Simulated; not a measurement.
Reactions of GaH8NSi2, SMILES `[NH2][GaH][SiH2][SiH3]`.

Program: an electronic-structure code. Geometries: PBE0-D4/def2-TZVP. ΔE: electronic, gas phase. CBS: MP2 limit from def2 TZ/QZ plus the TZ coupled-cluster correction, frozen cores. This one scheme is used for every species. Double bonds are as drawn, so ΔE can hold a change between cis and trans. DFT in def2-TZVPP. def2 core potentials past Kr. For Ga, Se, Sn outer-core shells are correlated without core-valence functions, which leaves a few kJ/mol of doubt a bond. Scalar relativity is left out up to krypton. Each species was taken in one conformer, which may not be the lowest.

```tsv
reaction	B2PLYP (eV)	MP2/CBS(def2) (eV)	CCSD(T)/CBS(def2) (eV)
`[NH2][GaH][SiH2][SiH3]` + `O[Si](O)(O)F` → `O[Si](O)(F)O[SiH3]` + `[NH2][GaH][SiH3]`	-1.03	-1.02	-0.97
`[NH2][GaH][SiH2][SiH3]` + `NCOC=O` → `[NH2][GaH][SiH2]C=O` + `NCO[SiH3]`	-0.12	-0.17	-0.13
`[NH2][GaH][SiH2][SiH3]` + `OBS` → `[SiH3][SiH2]BS` + `[NH2][GaH][OH]`	0.95	0.90	0.92
`[NH2][GaH][SiH2][SiH3]` + `[SiH3]/N=C\[SeH]` → `[SiH3]/N=C\[SiH2][SiH3]` + `[NH2][GaH][SeH]`	-0.71	-0.77	-0.76
`[NH2][GaH][SiH2][SiH3]` + `B[SiH2]C=N` → `N=[CH][GaH][NH2]` + `B[SiH2][SiH2][SiH3]`	0.18	0.14	0.14
`[NH2][GaH][SiH2][SiH3]` + `O[SiH3]` → `[NH2][GaH][O][SiH3]` + `[SiH3][SiH3]`	-0.61	-0.58	-0.54
`[NH2][GaH][SiH2][SiH3]` + `O[SiH2]CS` → `[NH2][GaH][SiH2]O` + `[SiH3][SiH2]CS`	0.34	0.38	0.36
`[NH2][GaH][SiH2][SiH3]` + `[NH2][SnH3]` → `[SiH3][NH][SnH3]` + `[NH2][GaH][SiH3]`	-0.51	-0.57	-0.50
`[NH2][GaH][SiH2][SiH3]` + `OC(O)O[SiH3]` → `[NH2][GaH][O][SiH3]` + `OC(O)[SiH2][SiH3]`	-0.53	-0.60	-0.51
`[NH2][GaH][SiH2][SiH3]` + H₂S → `[SiH3][SiH2]S` + `[NH2][GaH2]`	-0.28	-0.32	-0.24
```

Largest T1 diagnostic: 0.016, for `[NH2][GaH][SiH2]C=O`.

Wall-clock times of runs on species here (3 to 14 atoms): PBE0-D4/def2-TZVPP single point (29 runs), 0.25 to 4.9 s each on 2 to 4 threads; PBE0-D4/def2-TZVP vibrational analysis (20 runs), 2.9 s to 3.5 min each on 2 to 4 threads, plus one NVIDIA H100 GPU for one of the runs. They ran on various AMD EPYC, Arm Neoverse and Intel Xeon processors (where recorded). Some hosts and some GPUs were shared with other jobs. The program was a development build.
